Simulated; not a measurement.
Es+, configuration [Rn] 5f11 7s1. All-electron calculation, scalar-relativistic Kohn-Sham, PBE, spin-unpolarised, spherical densities, finite nucleus; Fermi nuclear charge, rms radius 5.85 fm (estimated from 0.836 A^(1/3) + 0.57 fm). Program: a radial shooting solver on a logarithmic mesh with Libxc functionals.

X-ray form factor f0, the Fourier transform of the density (f0(0) = 98):

| sin(theta)/lambda (1/angstrom) | f0 (electrons) |
|---|---|
| 0.05 | 96.790 |
| 0.1 | 93.608 |
| 0.15 | 89.305 |
| 0.2 | 84.526 |
| 0.25 | 79.661 |
| 0.3 | 74.963 |
| 0.4 | 66.585 |
| 0.5 | 59.706 |
| 0.6 | 54.054 |
| 0.8 | 45.261 |
| 1 | 38.715 |
| 1.25 | 32.470 |
| 1.5 | 27.445 |
| 2 | 19.889 |

Time and hardware: the run behind this needed 0.17 s of wall time on one thread of Arm Neoverse V2. The host was shared, so the time is rough.
